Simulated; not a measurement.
Computed with PBE0-D3(BJ)/def2-TZVP run with an electronic-structure code. In this run the bonds changed from the drawn structure [SiH3][Si]1=C[SiH2]1. No frequencies were computed at this level; a stability line speaks of the orbitals, not of the geometry.

Input:
```yaml
crystal:
  periodic: [false, false, false]
  atoms:
    - { symbol: Si, position_ang: [1.779845, -0.134095, -0.085749] }
    - { symbol: Si, position_ang: [0.134931, 1.280819, 0.801851] }
    - { symbol: C, position_ang: [-1.446271, 1.127885, 0.191979] }
    - { symbol: Si, position_ang: [-1.869375, -0.50041, -0.048306] }
    - { symbol: H, position_ang: [3.10699, 0.366345, 0.361571] }
    - { symbol: H, position_ang: [1.603142, -1.520986, 0.419033] }
    - { symbol: H, position_ang: [1.738538, -0.103417, -1.571472] }
    - { symbol: H, position_ang: [-2.099084, 1.958997, -0.030731] }
    - { symbol: H, position_ang: [-1.787446, -1.360288, 1.157425] }
    - { symbol: H, position_ang: [-1.16127, -1.114851, -1.195599] }
basis:
  gaussian: { orbitals: def2-tzvp }
hamiltonian:
  xc: pbe0
  dispersion: d3bj
relax:
  max_steps: 150
```

Output:

```
Functional definition: PBE0
1248 factors; their error is unknown
mean field evaluation 1: about -24742.7640 eV, gradient 6.5e1 eV
mean field evaluation 2: about -24706.3719 eV, gradient 1.1e2 eV
mean field evaluation 4: about -24750.3181 eV, gradient 2.5e1 eV
mean field evaluation 8: about -24753.1146 eV, gradient 3.1e-1 eV
mean field evaluation 16: about -24753.2122 eV, gradient 6.6e-4 eV
mean field -24753.21217994 eV, -909.6637692830 hartree, gradient 5.3e-5 eV, S^2 0.000000; 0 other end points of the search recorded, 0 dependent functions left out
reference -24753.21221530 eV, -909.6637705826 hartree; 27, 27 occupied and 151, 151 virtual orbitals, 1248 factors
relax step   1: F+E_penalty+E_count = -24753.48857962 eV  Δ(F+E_penalty+E_count) = +0.000e0 eV  max|allowed force component| = 3.149e0 eV/Å  Δτ_max = 0.0000 Å  (33 SCF iters, accepted)
these checks for a lower state are left out or cut short: starts, cluster_reference, orbital_swaps, neighbouring_geometries, increment
1248 factors; their error is unknown
mean field -24753.90138292 eV, -909.6890970254 hartree, gradient 1.4e-5 eV, S^2 0.000000; 0 other end points of the search recorded, 0 dependent functions left out
reference -24753.90141862 eV, -909.6890983374 hartree; 27, 27 occupied and 151, 151 virtual orbitals, 1248 factors
relax step   2: F+E_penalty+E_count = -24754.17706766 eV  Δ(F+E_penalty+E_count) = -6.885e-1 eV  max|allowed force component| = 1.649e0 eV/Å  Δτ_max = 0.1948 Å  (39 SCF iters, accepted)
these checks for a lower state are left out or cut short: starts, cluster_reference, orbital_swaps, neighbouring_geometries, increment
1248 factors; their error is unknown
mean field evaluation 32: about -24754.1597 eV, gradient 6.2e-3 eV
mean field -24754.25657478 eV, -909.7021500854 hartree, gradient 1.2e-5 eV, S^2 0.000000; 0 other end points of the search recorded, 0 dependent functions left out
reference -24754.25661026 eV, -909.7021513895 hartree; 27, 27 occupied and 151, 151 virtual orbitals, 1248 factors
relax step   3: F+E_penalty+E_count = -24754.52980475 eV  Δ(F+E_penalty+E_count) = -3.527e-1 eV  max|allowed force component| = 1.549e0 eV/Å  Δτ_max = 0.1947 Å  (39 SCF iters, accepted)
these checks for a lower state are left out or cut short: starts, cluster_reference, orbital_swaps, neighbouring_geometries, increment
1248 factors; their error is unknown
mean field -24754.52255376 eV, -909.7119246326 hartree, gradient 6.5e-6 eV, S^2 0.000000; 0 other end points of the search recorded, 0 dependent functions left out
reference -24754.52258890 eV, -909.7119259240 hartree; 27, 27 occupied and 151, 151 virtual orbitals, 1248 factors
relax step   4: F+E_penalty+E_count = -24754.79565842 eV  Δ(F+E_penalty+E_count) = -2.659e-1 eV  max|allowed force component| = 1.146e0 eV/Å  Δτ_max = 0.2000 Å  (33 SCF iters, accepted)
these checks for a lower state are left out or cut short: starts, cluster_reference, orbital_swaps, neighbouring_geometries, increment
1248 factors; their error is unknown
mean field -24754.77616040 eV, -909.7212445048 hartree, gradient 1.2e-5 eV, S^2 0.000000; 0 other end points of the search recorded, 0 dependent functions left out
reference -24754.77619491 eV, -909.7212457731 hartree; 27, 27 occupied and 151, 151 virtual orbitals, 1248 factors
relax step   5: F+E_penalty+E_count = -24755.05059386 eV  Δ(F+E_penalty+E_count) = -2.549e-1 eV  max|allowed force component| = 8.488e-1 eV/Å  Δτ_max = 0.1943 Å  (31 SCF iters, accepted)
these checks for a lower state are left out or cut short: starts, cluster_reference, orbital_swaps, neighbouring_geometries, increment
1248 factors; their error is unknown
mean field -24754.91851856 eV, -909.7264760706 hartree, gradient 1.4e-5 eV, S^2 0.000000; 0 other end points of the search recorded, 0 dependent functions left out
reference -24754.91855295 eV, -909.7264773345 hartree; 27, 27 occupied and 151, 151 virtual orbitals, 1248 factors
relax step   6: F+E_penalty+E_count = -24755.19651672 eV  Δ(F+E_penalty+E_count) = -1.459e-1 eV  max|allowed force component| = 8.327e-1 eV/Å  Δτ_max = 0.1952 Å  (36 SCF iters, accepted)
these checks for a lower state are left out or cut short: starts, cluster_reference, orbital_swaps, neighbouring_geometries, increment
1248 factors; their error is unknown
mean field evaluation 64: about -24755.0327 eV, gradient 2.5e-3 eV
mean field -24755.03271831 eV, -909.7306728339 hartree, gradient 1.3e-5 eV, S^2 0.000000; 0 other end points of the search recorded, 0 dependent functions left out
reference -24755.03275323 eV, -909.7306741173 hartree; 27, 27 occupied and 151, 151 virtual orbitals, 1248 factors
relax step   7: F+E_penalty+E_count = -24755.31034290 eV  Δ(F+E_penalty+E_count) = -1.138e-1 eV  max|allowed force component| = 7.075e-1 eV/Å  Δτ_max = 0.2000 Å  (31 SCF iters, accepted)
these checks for a lower state are left out or cut short: starts, cluster_reference, orbital_swaps, neighbouring_geometries, increment
1248 factors; their error is unknown
mean field -24755.10760286 eV, -909.7334247905 hartree, gradient 1.8e-5 eV, S^2 0.000000; 0 other end points of the search recorded, 0 dependent functions left out
reference -24755.10763799 eV, -909.7334260814 hartree; 27, 27 occupied and 151, 151 virtual orbitals, 1248 factors
relax step   8: F+E_penalty+E_count = -24755.38483508 eV  Δ(F+E_penalty+E_count) = -7.449e-2 eV  max|allowed force component| = 4.510e-1 eV/Å  Δτ_max = 0.1997 Å  (30 SCF iters, accepted)
these checks for a lower state are left out or cut short: starts, cluster_reference, orbital_swaps, neighbouring_geometries, increment
1248 factors; their error is unknown
mean field -24755.12374286 eV, -909.7340179244 hartree, gradient 1.2e-5 eV, S^2 0.000000; 0 other end points of the search recorded, 0 dependent functions left out
reference -24755.12377778 eV, -909.7340192077 hartree; 27, 27 occupied and 151, 151 virtual orbitals, 1248 factors
relax step   9: F+E_penalty+E_count = -24755.40006981 eV  Δ(F+E_penalty+E_count) = -1.523e-2 eV  max|allowed force component| = 5.356e-1 eV/Å  Δτ_max = 0.1946 Å  (37 SCF iters, accepted)
these checks for a lower state are left out or cut short: starts, cluster_reference, orbital_swaps, neighbouring_geometries, increment
1248 factors; their error is unknown
mean field -24755.13668502 eV, -909.7344935400 hartree, gradient 2.5e-5 eV, S^2 0.000000; 0 other end points of the search recorded, 0 dependent functions left out
reference -24755.13671993 eV, -909.7344948230 hartree; 27, 27 occupied and 151, 151 virtual orbitals, 1248 factors
relax step  10: F+E_penalty+E_count = -24755.41305999 eV  Δ(F+E_penalty+E_count) = -1.299e-2 eV  max|allowed force component| = 2.027e-1 eV/Å  Δτ_max = 0.0703 Å  (31 SCF iters, accepted)
these checks for a lower state are left out or cut short: starts, cluster_reference, orbital_swaps, neighbouring_geometries, increment
1248 factors; their error is unknown
mean field -24755.14473589 eV, -909.7347894041 hartree, gradient 1.4e-5 eV, S^2 0.000000; 0 other end points of the search recorded, 0 dependent functions left out
reference -24755.14477075 eV, -909.7347906852 hartree; 27, 27 occupied and 151, 151 virtual orbitals, 1248 factors
relax step  11: F+E_penalty+E_count = -24755.42130832 eV  Δ(F+E_penalty+E_count) = -8.248e-3 eV  max|allowed force component| = 2.070e-1 eV/Å  Δτ_max = 0.0522 Å  (32 SCF iters, accepted)
these checks for a lower state are left out or cut short: starts, cluster_reference, orbital_swaps, neighbouring_geometries, increment
1248 factors; their error is unknown
mean field evaluation 96: about -24755.0393 eV, gradient 1.6e0 eV
mean field -24755.14288448 eV, -909.7347213660 hartree, gradient 1.1e-5 eV, S^2 0.000000; 0 other end points of the search recorded, 0 dependent functions left out
reference -24755.14291934 eV, -909.7347226472 hartree; 27, 27 occupied and 151, 151 virtual orbitals, 1248 factors
relax step  12: F+E_penalty+E_count = -24755.41910939 eV  Δ(F+E_penalty+E_count) = +2.199e-3 eV  max|allowed force component| = 4.835e-1 eV/Å  Δτ_max = 0.0276 Å  (32 SCF iters, rejected (line search))
these checks for a lower state are left out or cut short: starts, cluster_reference, orbital_swaps, neighbouring_geometries, increment
1248 factors; their error is unknown
mean field -24755.14628293 eV, -909.7348462567 hartree, gradient 1.1e-5 eV, S^2 0.000000; 0 other end points of the search recorded, 0 dependent functions left out
reference -24755.14631782 eV, -909.7348475389 hartree; 27, 27 occupied and 151, 151 virtual orbitals, 1248 factors
relax step  13: F+E_penalty+E_count = -24755.42278006 eV  Δ(F+E_penalty+E_count) = -1.472e-3 eV  max|allowed force component| = 4.341e-2 eV/Å  Δτ_max = 0.0132 Å  (33 SCF iters, accepted)
these checks for a lower state are left out or cut short: starts, cluster_reference, orbital_swaps, neighbouring_geometries, increment
1248 factors; their error is unknown
mean field -24755.14663197 eV, -909.7348590840 hartree, gradient 1.1e-5 eV, S^2 0.000000; 0 other end points of the search recorded, 0 dependent functions left out
reference -24755.14666688 eV, -909.7348603666 hartree; 27, 27 occupied and 151, 151 virtual orbitals, 1248 factors
relax step  14: F+E_penalty+E_count = -24755.42306041 eV  Δ(F+E_penalty+E_count) = -2.803e-4 eV  max|allowed force component| = 2.456e-2 eV/Å  Δτ_max = 0.0134 Å  (33 SCF iters, accepted)
these checks for a lower state are left out or cut short: starts, cluster_reference, orbital_swaps, neighbouring_geometries, increment
1248 factors; their error is unknown
mean field -24755.14668005 eV, -909.7348608509 hartree, gradient 1.6e-5 eV, S^2 0.000000; 0 other end points of the search recorded, 0 dependent functions left out
reference -24755.14671495 eV, -909.7348621333 hartree; 27, 27 occupied and 151, 151 virtual orbitals, 1248 factors
relax step  15: F+E_penalty+E_count = -24755.42312412 eV  Δ(F+E_penalty+E_count) = -6.372e-5 eV  max|allowed force component| = 2.430e-3 eV/Å  Δτ_max = 0.0058 Å  (25 SCF iters, accepted)
1248 factors; their error is unknown
mean field evaluation 128: about -24754.8143 eV, gradient 8.6e0 eV
mean field -24755.14668005 eV, -909.7348608509 hartree, gradient 2.0e-5 eV, S^2 0.000000; 1 other end points of the search recorded, 0 dependent functions left out
reference -24755.14671495 eV, -909.7348621333 hartree; 27, 27 occupied and 151, 151 virtual orbitals, 1248 factors
Total energy: -24755.42315902 eV, -909.7450212655 hartree
Atom 0 at     1.463377    -0.502350    -0.142710 Å, force    -0.001567     0.001996     0.000094 eV/Å
Atom 1 at     0.095708     2.030617     0.036227 Å, force    -0.001677    -0.002021    -0.000134 eV/Å
Atom 2 at    -1.482454     1.394531     0.164354 Å, force     0.000796    -0.000252    -0.000260 eV/Å
Atom 3 at    -0.931409    -0.345787     0.076422 Å, force     0.000692     0.002430     0.000316 eV/Å
Atom 4 at     2.263774    -0.025743     1.014508 Å, force    -0.000642    -0.000325     0.000199 eV/Å
Atom 5 at     1.568316    -1.992154    -0.180608 Å, force    -0.000173    -0.001409    -0.000666 eV/Å
Atom 6 at     2.042099     0.020733    -1.406992 Å, force    -0.000101     0.000399     0.000402 eV/Å
Atom 7 at    -2.510612     1.713666     0.263929 Å, force     0.001820    -0.000772    -0.000388 eV/Å
Atom 8 at    -1.146395    -1.173650     1.296172 Å, force     0.000503     0.000182    -0.000985 eV/Å
Atom 9 at    -1.362404    -1.119864    -1.121301 Å, force     0.000349    -0.000228     0.001422 eV/Å
Dipole moment:    -0.052661     0.075266     0.006559 e Å
```

Cost: roughly 110 core-seconds.
